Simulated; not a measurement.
All-electron atom: Ra2+ in [Rn]. Method: Dirac Kohn-Sham, PBEsol, spin-unpolarised, spherical densities, finite nucleus; Fermi nuclear charge, rms radius 5.7211 fm; computed with a radial shooting solver on a logarithmic mesh with Libxc functionals.

Radial electron density D(r) = 4 pi r^2 rho(r):

| r (bohr) | D(r) (e/bohr) |
|---|---|
| 0.001885 | 41.14 |
| 0.002534 | 57.81 |
| 0.003406 | 78.08 |
| 0.00458 | 100.1 |
| 0.006207 | 120.3 |
| 0.008345 | 132.0 |
| 0.01122 | 131.7 |
| 0.01508 | 122.4 |
| 0.02028 | 117.7 |
| 0.02749 | 133.2 |
| 0.03695 | 160.4 |
| 0.04968 | 166.1 |
| 0.0668 | 142.4 |
| 0.09053 | 139.6 |
| 0.1217 | 161.4 |
| 0.1636 | 133.2 |
| 0.22 | 96.41 |
| 0.2958 | 112.3 |
| 0.4009 | 89.81 |
| 0.539 | 45.40 |
| 0.7246 | 33.37 |
| 0.9743 | 22.41 |
| 1.31 | 11.33 |
| 1.775 | 6.825 |
| 2.387 | 3.308 |
| 3.209 | 0.8103 |
| 4.314 | 0.08351 |
| 5.8 | 0.002832 |

D(r) has 4 maxima, at r = 0.00956, 0.0448, 0.125, 0.313 bohr, and minima at 0.0193, 0.0797, 0.224 bohr, inside which lie 2.06, 11.00, 30.11 electrons.

The calculation behind this needed 0.23 s of wall time on one thread (processor not recorded).
